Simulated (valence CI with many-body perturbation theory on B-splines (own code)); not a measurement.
Mt101+: key properties

Level of theory: valence CI with perturbative core correlation (CI+MBPT): six valence electrons over a frozen Dirac-Fock core [He], radial functions for each j: 9 s, 9 p, 8 d, 6 f, 3 g, 1 h, with the one-electron correlation potential Σ1 (screened to all orders), the two-electron term Σ2, the three-electron term Σ3, Breit, model QED; selected single and double excitations, second order for the rest, scaled by the run's own slope (own B-spline code, finite nucleus).

No measured spectrum was set against this ion. As an estimate, large intervals hold to a few tenths of a per cent, small ones and those within an open d or f shell to about a per cent. Among the levels kept, up to 4300 cm⁻¹ of a level comes from second order outside the variational space, and about a tenth of that is noise between levels of different J, which matters for small intervals.

Levels are named by their leading jj configuration (3d3/2^4 stands for four electrons in 3d with j = 3/2), which in mixed levels can hold well under half, so a name can repeat and another be missing.

Rates and lifetimes use the calculated energies. Strong lines usually hold to 10 to 20 %, long lifetimes can be off by a factor of two.

(1) What is the ground level?

(2) What is the ionisation energy?

(3) Where does the other parity begin?

(4) Among levels below 231800 × 10³ cm⁻¹, which E1 lines absorb most strongly from the ground level?

(5) How well does LS coupling describe the low levels?

(6) Name the longest-lived excited levels whose lifetime is computed, and their main decay.

(7) What are the static dipole polarisabilities of the lowest levels?

Answers

(1) (2s^2 2p1/2^2 2p3/2^2) J=2, composition 67 % 2s2 2p4 3P + 33 % 2s2 2p4 1D, g = 1.255.

(2) 37772 eV; NIST lists 37800 ± 500 eV (theoretical).

(3) At (2s 2p1/2^2 2p3/2^3) J=2, 82794 × 10³ cm⁻¹.

(4) to (2s^2 2p1/2^2 2p3/2 3d5/2) J=3 at 0.05703 nm, f = 0.789; to (2s^2 2p1/2^2 2p3/2 3d5/2) J=2 at 0.05708 nm, f = 0.250; to (2s^2 2p1/2^2 2p3/2 4d5/2) J=3 at 0.04318 nm, f = 0.149.

(5) Among the lowest 20 levels the leading LS term, summed over configurations, holds 60 % on average. For single configurations the figures are 60 % in LS and 100 % in jj coupling. Terms mix most in the J = 2 level at 146760 × 10³ cm⁻¹, where the leading one holds 26 %.

(6) (2s^2 2p1/2^2 2p3/2^2) J=0 at 912.45 × 10³ cm⁻¹ lives 2.96 ms, mostly by E2 to (2s^2 2p1/2^2 2p3/2^2) J=2.

(7) (2s^2 2p1/2^2 2p3/2^2) J=2 6.25e-06 (tensor 1.9e-08); (2s^2 2p1/2^2 2p3/2^2) J=0 6.23e-06 bohr³, of which the core gives 2.68e-08.

Cost: the calculation behind this took 5 min (wall time) on one thread of Intel Xeon at 2.3 GHz. The host was shared with other jobs, which can slow a run.
